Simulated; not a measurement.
Ru2+, configuration [Ar] 3d10 4s1 4p6 4d6 4f1 (not the ground configuration).

All-electron calculation, Dirac Kohn-Sham, RPBE, spin-unpolarised, spherical densities, point nucleus; open shells fill j = l - 1/2 first. Program: a radial shooting solver on a logarithmic mesh with Libxc functionals.

Energy parts (hartree):
total: -4527.38667
kinetic: 4711.27754
electron-nucleus: -10904.47895
Hartree: 1798.62090
exchange-correlation: -132.80616

Orbitals (lengths in bohr, moments of r in powers of bohr):
orbital	occ.	eigenvalue (hartree)	<r^4>	<r^2>
1s1/2	2	-807.0954	5.906e-06	0.001509
2s1/2	2	-117.0738	0.001074	0.02494
2p1/2	2	-108.2557	0.0007078	0.01876
2p3/2	4	-103.4442	0.0008015	0.02011
3s1/2	2	-21.63068	0.05293	0.1853
3p1/2	2	-18.21114	0.05375	0.1819
3p3/2	4	-17.39406	0.05947	0.1916
3d3/2	4	-11.34906	0.05804	0.1745
3d5/2	6	-11.18979	0.05995	0.1775
4s1/2	1	-3.93844	1.956	1.145
4p1/2	2	-2.90526	2.772	1.337
4p3/2	4	-2.77518	3.065	1.406
4d3/2	4	-1.21336	9.702	2.339
4d5/2	2	-1.19750	10.05	2.380
5s1/2	0	-0.86292	82.10	7.445
5p1/2	0	-0.63759	161.7	10.35
5p3/2	0	-0.62149	176.8	10.84
5d3/2	0	-0.35148	819.6	23.63
5d5/2	0	-0.35000	833.8	23.85
4f5/2	1	-0.23294	1657	32.31
4f7/2	0	-0.23291	1658	32.32
5f5/2	0	-0.13125	16540	106.1
5f7/2	0	-0.13122	16550	106.1

The highest occupied level is 4f5/2 at -6.339 eV. The configuration is held as typed, so some empty levels lie below it. The density falls to 0.001 e/bohr^3 at r = 4.02 bohr.

Timing: the run behind this took 0.19 s on one thread (processor not recorded).
